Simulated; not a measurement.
Values are calculated unless marked as measured or tabulated.
Species: Pa+. Configuration: [Rn] 5f2 7s2. Code: a radial shooting solver on a logarithmic mesh with Libxc functionals. Model: scalar-relativistic Kohn-Sham, LDA (Slater exchange, Perdew-Wang correlation), spin-polarised, spherical densities, finite nucleus; open shells are filled with parallel spins first (spin-orbit coupling, left out, can overturn this in heavy ions); Fermi nuclear charge, rms radius 5.6995 fm.

Normalised radial functions P(r) = r R(r), r in bohr:

| r | 6p down | 7s up | 7s down |
|---|---|---|---|
| 0.001036 | 0.0021 | 0.0246 | 0.0242 |
| 0.001427 | 0.0036 | 0.0299 | 0.0294 |
| 0.001949 | 0.0059 | 0.0355 | 0.0349 |
| 0.002684 | 0.0097 | 0.0413 | 0.0406 |
| 0.003697 | 0.0160 | 0.0461 | 0.0453 |
| 0.00505 | 0.0258 | 0.0484 | 0.0476 |
| 0.006955 | 0.0410 | 0.0460 | 0.0452 |
| 0.009502 | 0.0627 | 0.0363 | 0.0357 |
| 0.01309 | 0.0925 | 0.0163 | 0.0160 |
| 0.01788 | 0.1260 | -0.0133 | -0.0131 |
| 0.02462 | 0.1544 | -0.0480 | -0.0472 |
| 0.0339 | 0.1547 | -0.0714 | -0.0702 |
| 0.04632 | 0.1000 | -0.0609 | -0.0599 |
| 0.06378 | -0.0256 | -0.0023 | -0.0023 |
| 0.08714 | -0.1701 | 0.0754 | 0.0742 |
| 0.12 | -0.2127 | 0.0974 | 0.0957 |
| 0.1653 | -0.0344 | 0.0000 | 0.0000 |
| 0.2258 | 0.2412 | -0.1271 | -0.1249 |
| 0.3109 | 0.2690 | -0.0933 | -0.0917 |
| 0.4247 | -0.1008 | 0.1106 | 0.1088 |
| 0.5849 | -0.4539 | 0.1954 | 0.1921 |
| 0.8055 | -0.2255 | -0.0408 | -0.0401 |
| 1.1 | 0.4189 | -0.2999 | -0.2951 |
| 1.515 | 0.8514 | -0.1965 | -0.1964 |
| 2.07 | 0.7521 | 0.2211 | 0.2114 |
| 2.851 | 0.3876 | 0.5707 | 0.5610 |
| 3.895 | 0.1214 | 0.5746 | 0.5760 |
| 5.364 | 0.0195 | 0.3266 | 0.3348 |
| 7.387 | 0.0013 | 0.0997 | 0.1048 |
| 10.09 | 0.0000 | 0.0151 | 0.0164 |

6p down: eigenvalue -29.282 eV, 4 radial nodes at r = 0.0604, 0.172, 0.397, 0.906 bohr, <r> = 1.86 bohr, 90 % of the charge inside 2.68 bohr. 7s up: eigenvalue -10.047 eV, 6 radial nodes at r = 0.0157, 0.0644, 0.165, 0.363, 0.774, 1.78 bohr, <r> = 3.71 bohr, 90 % of the charge inside 5.31 bohr. 7s down: eigenvalue -9.842 eV, 6 radial nodes at r = 0.0157, 0.0644, 0.165, 0.363, 0.774, 1.78 bohr, <r> = 3.76 bohr, 90 % of the charge inside 5.37 bohr.

The run behind this took 2.1 s on one thread (processor not recorded).
